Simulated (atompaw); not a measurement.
**Building the PAW (atompaw) potential for indium (PBE, scalar-relativistic).**

The input file (atompaw 4.2.0.5):

```
In 49
GGA-PBE scalarrelativistic loggrid 1500 logderivrange -3 5 201
5 5 4 0 0 0
5 1 0.5
0 0 0
c
c
c
c
v
c
c
c
v
c
c
2
3.00 2.65 2.55 2.25
y
3
n
y
3.35
n
y
0.05
n
custom rrkj gramschmidtortho besselshape
bessel
3.00
2.05
3.00
3.00
3.00
PWSCFOUT
UPFDX 0.0125d0 UPFXMIN -7.d0 UPFZMESH 49.d0
END
```

Command:

```bash
atompaw < In.input > In.log
```

The program printed (summary file):

```
Completed calculations for In (AE)

 Exchange-correlation type: GGA, Perdew-Burke-Ernzerhof

 Radial integration grid is logarithmic
 r0 =   1.7725997E-04 h =   8.6857385E-03   n =      1500 rmax =   8.0000000E+01

 Scalar relativistic calculation

 AEatom converged in  25 iterations
   nz     =  49.00
   delta  =       8.962729188645E-17

 All Electron Orbital energies:
  n  l      occupancy      energy
  1  0      2.0000000E+00 -2.0401676E+03
  2  0      2.0000000E+00 -3.0569021E+02
  3  0      2.0000000E+00 -5.8215101E+01
  4  0      2.0000000E+00 -9.0513478E+00
  5  0      2.0000000E+00 -8.3746050E-01
  2  1      6.0000000E+00 -2.7439406E+02
  3  1      6.0000000E+00 -4.7966971E+01
  4  1      6.0000000E+00 -5.9991414E+00
  5  1      5.0000000E-01 -3.9026418E-01
  3  2      1.0000000E+01 -3.2060103E+01
  4  2      1.0000000E+01 -1.6250997E+00

 Total energy
   Total                    :   -11763.12938951697652

 ---
 Completed calculations for In (SC)

 Exchange-correlation type: GGA, Perdew-Burke-Ernzerhof

 Radial integration grid is logarithmic
 r0 =   1.7725997E-04 h =   8.6857385E-03   n =      1500 rmax =   8.0000000E+01

 Scalar relativistic calculation

 SCatom converged in   1 iterations
   nz     =  49.00
   delta  =       7.003712278928E-18

 Valence Electron Orbital energies:
  n  l      occupancy      energy
   5  0      2.0000000E+00 -8.3746050E-01
   5  1      5.0000000E-01 -3.9026418E-01

 Total energy
   Total                    :   -11763.12938951678007
   Valence                  :     -320.82429798152918

 PAW parameters:
       lmax =            2
         rc =    3.0004450390628121
        irc =         1122
   rc_shape =    2.6568803829201681
    rc_vloc =    2.5661515711738305
    rc_core =    2.2526597829583861
   Vloc: truncated form - Vps(r)=A.sin(qr)/r for r<rc
   Projector type: RRKJ pseudization + Gram-Schmidt ortho.
   Bessel compensation charge shape zeroed at   2.6569E+00

 Number of basis functions     5
 No.   n  nodes  l      Energy         Cp coeff         Occ
  1    5    4    0   -0.8374605E+00  0.1000000E+01  0.2000000E+01
  2  999    5    0    0.3000000E+01  0.3441919E+00  0.0000000E+00
  3    5    3    1   -0.3902642E+00  0.1000000E+01  0.5000000E+00
  4  999    4    1    0.3350000E+01  0.6289492E+00  0.0000000E+00
  5  999    2    2    0.5000000E-01  0.1000000E+01  0.0000000E+00

 Eigenvalues of overlap operator (in the basis of projectors):
    1        3.45724462E-01
    2        5.33881924E-01
    3        1.75148717E+00
    4        3.81992242E+00
    5        4.19350564E+00

 Orbital leakage outside PAW augmentation regions
   orb  is_core?  %out_of_sphere
   1 0    T           0.00
   2 0    T          -0.00
   3 0    T           0.00
   4 0    T           0.00
   5 0    F          27.11
   2 1    T           0.00
   3 1    T          -0.00
   4 1    T           0.01
   5 1    F          56.71
   3 2    T           0.00
   4 2    T           0.69

 Summary of PAW energies
   Total valence energy     :   -320.82430105786432
   Smooth energy            :      3.16455424255008
   One center               :   -323.98885530041440
   Smooth kinetic           :      1.44419404397685
   Vloc energy              :      2.40859555777186
   Smooth exch-corr         :     -5.23946723147907
   One-center xc            :   -313.59364315003620
```

The run took about 2.7 s on one core of a shared server CPU.
